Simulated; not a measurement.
`[F][GeH]([Cl])[O][SiH3]` + H₂ → `[F][GeH2][O][SiH3]` + HCl at 600 K and 1 bar (hydrogenolysis of a Ge–Cl bond).

Calculated with an electronic-structure code (gas phase, PBE0-D4/def2-TZVP geometries, no zero-point term in ΔE). CCSD(T)/CBS is the MP2 limit (def2-TZVPP, def2-QZVPP) plus CCSD(T) − MP2 in def2-TZVPP, frozen cores. This one scheme is used for every species. For Ge outer-core shells are correlated without core-valence functions, which leaves a few kJ/mol of doubt a bond. Scalar relativity is left out up to krypton. One conformer a species, not always the lowest.

| species | CCSD(T)/CBS energy (Eh) | H − E (kJ/mol) | S (J/(mol·K)) |
| --- | --- | --- | --- |
| `[F][GeH]([Cl])[O][SiH3]` | -3002.48481 | 174.8 | 492.5 |
| H₂ | -1.17544 | 43.9 | 150.8 |
| `[F][GeH2][O][SiH3]` | -2543.25592 | 184.5 | 446.7 |
| HCl | -460.38127 | 35.4 | 207.2 |

H − E and S are ideal-gas, rigid-rotor, harmonic terms from PBE0-D4/def2-TZVP, for one conformer and one mirror image of each species. The MP2-based limit puts H₂ 0.8 mEh under its directly extrapolated value; such offsets cancel only in part. 1 Eh = 2625.50 kJ/mol, R = 8.31446 J/(mol·K).

By hand: ΔE, ΔH, ΔS and ΔG.

ΔE = (-2543.25592) + (-460.38127) − (-3002.48481) − (-1.17544) = 0.02306 Eh = 60.5 kJ/mol. Δ(H − E) = 184.5 + 35.4 − 174.8 − 43.9 = 1.2, so ΔH = 61.7 kJ/mol. ΔS = 446.7 + 207.2 − 492.5 − 150.8 = 10.6 J/(mol·K). ΔG = 61.7 − 600 × (10.6)/1000 = 55.3 kJ/mol.

By hand: the equilibrium constant, and the temperature at which ΔG would vanish if ΔH and ΔS stayed fixed.

log₁₀ K = −ΔG/(RT ln 10) = -4.8. ΔG = 0 at ΔH/ΔS = 5821 K, far beyond where these terms or the molecules hold.

The number of gas molecules stays the same, so ΔS is small and ΔH decides. A doubt of 5 kJ/mol in ΔE shifts log₁₀ K by 0.4 here. Other conformers and mirror images would add mixing entropy, several J/(mol·K) or more a flexible species. Modes under 60 cm⁻¹, often nearly free rotors, make the harmonic entropy too high. These are equilibria of isolated gas molecules and say nothing of rates. Largest T1 diagnostic: 0.012 (customary marks: 0.02 for closed shells, 0.045 for open ones).

Wall times of runs on species here (2 to 9 atoms): CCSD(T)/def2-QZVPP single point (2 runs), 0.15 to 0.95 s each on 2 threads; PBE0-D4/def2-TZVPP single point (4 runs), 0.05 to 3.9 s each on 2 to 4 threads; PBE0-D4/def2-TZVP relaxation (4 runs), 0.15 to 87 s each on 2 to 4 threads; MP2/def2-QZVPP single point (2 runs), 17 to 23 s each on 4 threads; PBE0-D4/def2-TZVP vibrational analysis (4 runs), 0.15 s to 2.5 min each on 2 to 4 threads; CCSD(T)/def2-TZVPP single point (4 runs), 0.1 s to 3.9 min each on 2 to 4 threads. The processor was Arm Neoverse V1 (where recorded). Some hosts were shared, and the program was a development build.
